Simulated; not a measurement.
Kinetic energies: the exact non-interacting value of the Kohn-Sham orbitals and orbital-free approximations, in hartree. Species: Mc [Rn] 5f14 6d10 7s2 7p3; Co4+ [Ar] 3d5. All-electron calculation, non-relativistic Kohn-Sham, PBE, spin-polarised, spherical densities, point nucleus. Program: a radial shooting solver on a logarithmic mesh with Libxc functionals. Every spin shell is full or empty, so the densities are truly spherical. Functionals are evaluated on that one density, not self-consistently.

| functional | Mc | Co4+ |
|---|---|---|
| exact | 43582.6 | 1377.45 |
| Thomas-Fermi | 41795 | 1288.2 |
| TF + vW | 55445 | 1999.4 |
| TF + vW/9 | 43311 | 1367.2 |
| TF + vW/5 | 44525 | 1430.5 |
| APBEK | 43603 | 1378.8 |
| revAPBEK | 43652 | 1382.5 |
| Thakkar | 43201 | 1372.0 |
| Pearson | 43261 | 1359.8 |
| LKT | 49636 | 1719.9 |
| PG1 | 48285 | 1650.4 |
| DePristo-Kress | 43493 | 1376.5 |
| Ernzerhof | 43386 | 1373.4 |

Of two timed runs behind this, the shorter took 0.22 s of wall time and the longer 0.54 s, on one thread (processor not recorded).
